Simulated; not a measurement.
One group Y is varied and pulled off as a radical: adamantane-like cage (HGe)3(YGe)O6. Gas-phase values, no solvent. Each species was relaxed from one start; no search for lower structures was made at this level. Strings in code marks are SMILES.

Calculation: CAM-B3LYP-D3(BJ)/def2-SVP // PBE0-D3(BJ)/def2-SVP. All candidates: neutral, multiplicity 1.

```
Property          Value
-------------  --------
dipole moment    1.71 D
HOMO–LUMO gap   9.03 eV
HOMO           -8.84 eV
```

Name which member has these values.
A. adamantane-like cage (HGe)3(2,2,2-trifluoroethylGe)O6
B. adamantane-like cage (HGe)3(phenylGe)O6
C. adamantane-like cage (HGe)3(trifluoromethylGe)O6
D. adamantane-like cage (HGe)3(isopropylGe)O6

B, adamantane-like cage (HGe)3(phenylGe)O6. The others give adamantane-like cage (HGe)3(trifluoromethylGe)O6: 2.12 D, 11.15 eV, -10.55 eV; adamantane-like cage (HGe)3(2,2,2-trifluoroethylGe)O6: 1.77 D, 11.22 eV, -10.36 eV; adamantane-like cage (HGe)3(isopropylGe)O6: 1.46 D, 10.83 eV, -9.74 eV
